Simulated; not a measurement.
A set of 12 reactions (ligand exchange), with CCSD(T)/CBS values in kJ/mol:

```json
{"reaction": "`C=C[SiH2]BC` + `[SiH3]S` → `CBS[SiH3]` + `C=C[SiH3]`", "ΔE": "-116.2"}
{"reaction": "`[SiH3]CC1=CB1` + `O[SiH2]N[SiH3]` → `[SiH3]N[SiH2]O[SiH3]` + `CC1=CB1`", "ΔE": "-103.9"}
{"reaction": "`F[SiH2][Si](Cl)(Cl)Cl` + `[SiH3]S` → `F[SiH2]S[SiH3]` + `Cl[SiH](Cl)Cl`", "ΔE": "-82.7"}
{"reaction": "`C[N](C)[Sn][NH2]` + H–F → `C[N](C)[Sn][F]` + NH₃", "ΔE": "-82.5"}
{"reaction": "`F[SiH2][Si](Cl)(Cl)Cl` + H₂Se → `Cl[Si](Cl)(Cl)[SeH]` + `F[SiH3]`", "ΔE": "-69.2"}
{"reaction": "`O[SiH](F)O[SiH2]F` + `N[SiH2]S` → `N[SiH2]S[SiH2]F` + `O[SiH](O)F`", "ΔE": "51.7"}
{"reaction": "`CC1=[N+](C)[Zn-]([CH3])[N]1C` + CH₃SH → `C[S][Zn][CH3]` + `C/N=C(\\C)NC`", "ΔE": "-9.9"}
{"reaction": "`C[SiH](O)[AlH][OH]` + H₂S → `C[SiH](S)[AlH][OH]` + H₂O", "ΔE": "18.9"}
{"reaction": "`[CH3][GeH]([Cl])[C]#N` + HCl → `N#[C][GeH]([Cl])[Cl]` + CH₄", "ΔE": "-62.0"}
{"reaction": "`[CH3][AlH][O][GaH2]` + `[CH3][AlH][SH]` → `[CH3][AlH][S][GaH2]` + `[CH3][AlH][OH]`", "ΔE": "-26.2"}
{"reaction": "`[SiH3]O[CH2][SnH3]` + `C#CN` → `C#C[NH][SnH3]` + `CO[SiH3]`", "ΔE": "-41.1"}
{"reaction": "`C=N[SiH2][SeH]` + NH₃ → `N[SiH2][SeH]` + `C=N`", "ΔE": "-6.2"}
```

Computed with an electronic-structure code on PBE0-D4/def2-TZVP structures; ΔE is electronic, products minus reactants. CBS: MP2 limit from def2 TZ/QZ plus the TZ coupled-cluster correction, frozen cores. This one scheme is used for every species. Functionals use def2-TZVPP. B3LYP here is the variant with VWN-RPA as its local correlation; programs differ in this. Elements past krypton have def2 core potentials. For Ga, Ge, Se, Sn outer-core shells are correlated without core-valence functions, which leaves a few kJ/mol of doubt a bond. Scalar relativity is left out up to krypton. Each species was taken in one conformer, which may not be the lowest. Close contacts that the SMILES don't draw, and that count in the energies: Al···S 2.63 Å in `C[SiH](S)[AlH][OH]`.

Task: Give the mean, mean absolute and largest difference (level minus CCSD(T)/CBS, kJ/mol) for: PBE-D4, PBE0-D4, B3LYP-D4, ωB97X-V, r2SCAN, B3LYP, MP2/def2-TZVPP, SCS-MP2/def2-TZVPP, CCSD/def2-TZVPP, CCSD(T)/def2-TZVPP, HF/def2-QZVPP, SCS-MP2/def2-QZVPP, HF/CBS(def2), MP2/CBS(def2). (Estimate.)

Result: the program gave:
```json
{"level": "PBE-D4", "mean": "0.0", "mean absolute": "9.6", "largest": "-18.4"}
{"level": "PBE0-D4", "mean": "-0.4", "mean absolute": "6.2", "largest": "-11.8"}
{"level": "B3LYP-D4", "mean": "0.6", "mean absolute": "5.4", "largest": "9.0"}
{"level": "ωB97X-V", "mean": "0.8", "mean absolute": "3.7", "largest": "-8.9"}
{"level": "r2SCAN", "mean": "-1.9", "mean absolute": "4.3", "largest": "-12.2"}
{"level": "B3LYP", "mean": "0.4", "mean absolute": "8.1", "largest": "16.6"}
{"level": "MP2/def2-TZVPP", "mean": "-1.4", "mean absolute": "4.6", "largest": "-9.4"}
{"level": "SCS-MP2/def2-TZVPP", "mean": "0.0", "mean absolute": "5.0", "largest": "10.5"}
{"level": "CCSD/def2-TZVPP", "mean": "3.1", "mean absolute": "4.2", "largest": "10.4"}
{"level": "CCSD(T)/def2-TZVPP", "mean": "2.5", "mean absolute": "2.8", "largest": "8.3"}
{"level": "HF/def2-QZVPP", "mean": "0.1", "mean absolute": "14.2", "largest": "37.8"}
{"level": "SCS-MP2/def2-QZVPP", "mean": "-1.4", "mean absolute": "4.5", "largest": "7.1"}
{"level": "HF/CBS(def2)", "mean": "0.1", "mean absolute": "14.4", "largest": "38.0"}
{"level": "MP2/CBS(def2)", "mean": "-3.9", "mean absolute": "5.2", "largest": "-12.9"}
```

The largest T1 diagnostic in the set is 0.017, for `C[N](C)[Sn][F]` (customary mark 0.02).

CCSD(T)/CBS is a level of theory with its own doubt, and the functionals carry their triple-zeta basis error, so these figures describe this set and don't rank the functionals.

Wall times of runs on species here (2 to 20 atoms): PBE-D4/def2-TZVPP single point (45 runs), 0.2 to 9 s each on 2 to 4 threads, plus one NVIDIA H100 GPU for 2 of the runs; B3LYP-D4/def2-TZVPP single point (45 runs), 0.25 to 18 s each on 2 to 4 threads, plus one NVIDIA H100 GPU for 2 of the runs; wB97X-V/def2-TZVPP single point (45 runs), 0.4 to 16 s each on 2 to 4 threads, plus one NVIDIA H100 GPU for 2 of the runs; MP2/def2-QZVPP single point (28 runs), 5.5 to 37 s each on 2 to 4 threads, plus one NVIDIA H100 GPU for one of the runs; PBE0-D4/def2-TZVP relaxation (45 runs), 0.6 s to 4 min each on 2 to 4 threads, plus one NVIDIA H100 GPU for 2 of the runs; PBE0-D4/def2-TZVP vibrational analysis (41 runs), 0.8 s to 8.5 min each on 2 to 4 threads. They ran on various AMD EPYC, Arm Neoverse and Intel Xeon processors (where recorded). Some hosts and some GPUs were shared, and the program was a development build.
